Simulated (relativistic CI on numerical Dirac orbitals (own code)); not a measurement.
Inner-shell lines of Cm LXXXVI

Calculated at this level of theory: Dirac-Coulomb-Breit CI, orbitals from a KLI potential per configuration, QED by a radiative potential, valence Slater integrals scaled by 0.9 (own radial code, finite nucleus).

Configuration list (outside the closed core 2s2 2p6): 1s2.3s, 1s.3s.3p, 1s.3s.4p, 1s.3p2, 1s2.3p, 1s.3p.4p. Levels of other configurations are missing.

The table holds the strongest lines. The upper levels have an inner-shell vacancy. Auger decay, open to those above the ionisation limit, is not computed, and radiative decays to configurations outside the model are missing too. Absolute energies can be off by a few tenths of a per cent, and at this charge the scaling can make term splittings too narrow, so close lines can change order. LS names give the leading component, which can be well under half, for lower levels too. Brackets number the levels in order of energy.

| λ (Å) | Upper | Lower | A (s⁻¹) | gA (s⁻¹) |
| --- | --- | --- | --- | --- |
| 0.10009 | 1s.3s.3p 4P°_3/2 [5] | 1s2.3s 2S_1/2 [1] | 6.82e+15 | 2.73e+16 |
| 0.100086 | 1s.3p2 4P_1/2 [7] | 1s2.3p 2P°_1/2 [2] | 1.05e+16 | 2.10e+16 |
| 0.100067 | 1s.3p2 4P_3/2 [12] | 1s2.3p 2P°_3/2 [3] | 6.09e+15 | 2.43e+16 |
| 0.100066 | 1s.3p2 2D_5/2 [13] | 1s2.3p 2P°_3/2 [3] | 6.95e+15 | 4.17e+16 |
| 0.100061 | 1s.3p2 2P_1/2 [14] | 1s2.3p 2P°_3/2 [3] | 7.01e+15 | 1.40e+16 |
| 0.0989976 | 1s.3p2 4P_3/2 [12] | 1s2.3p 2P°_1/2 [2] | 3.77e+15 | 1.51e+16 |
| 0.0989917 | 1s.3p2 2P_1/2 [14] | 1s2.3p 2P°_1/2 [2] | 1.46e+16 | 2.93e+16 |
| 0.0989712 | 1s.3s.3p 2P°_3/2 [9] | 1s2.3s 2S_1/2 [1] | 1.30e+16 | 5.21e+16 |
| 0.0989662 | 1s.3p2 2D_3/2 [15] | 1s2.3p 2P°_1/2 [2] | 1.08e+16 | 4.33e+16 |
| 0.0989583 | 1s.3p2 4P_5/2 [16] | 1s2.3p 2P°_3/2 [3] | 3.73e+15 | 2.24e+16 |
| 0.0989478 | 1s.3s.3p 2P°_1/2 [10] | 1s2.3s 2S_1/2 [1] | 1.43e+16 | 2.86e+16 |
| 0.0989416 | 1s.3p2 2P_3/2 [17] | 1s2.3p 2P°_3/2 [3] | 2.19e+16 | 8.76e+16 |
| 0.0989297 | 1s.3p2 2S_1/2 [18] | 1s2.3p 2P°_3/2 [3] | 1.10e+16 | 2.20e+16 |
| 0.0952967 | 1s.3p.4p 2D_5/2 [33] | 1s2.3p 2P°_3/2 [3] | 2.58e+15 | 1.55e+16 |
| 0.0949227 | 1s.3p.4p 2P_1/2 [31] | 1s2.3p 2P°_1/2 [2] | 6.07e+15 | 1.21e+16 |
| 0.0949026 | 1s.3p.4p 2D_3/2 [32] | 1s2.3p 2P°_1/2 [2] | 3.11e+15 | 1.24e+16 |
| 0.0948994 | 1s.3s.4p 2P°_3/2 [26] | 1s2.3s 2S_1/2 [1] | 3.71e+15 | 1.48e+16 |
| 0.0948808 | 1s.3p.4p 4P_5/2 [40] | 1s2.3p 2P°_3/2 [3] | 3.82e+15 | 2.29e+16 |
| 0.0948755 | 1s.3p.4p 2D_5/2 [41] | 1s2.3p 2P°_3/2 [3] | 2.22e+15 | 1.33e+16 |
| 0.0948679 | 1s.3p.4p 2P_3/2 [42] | 1s2.3p 2P°_3/2 [3] | 3.67e+15 | 1.47e+16 |

Time and hardware: the run behind this took 0.39 s on one thread (processor not recorded).
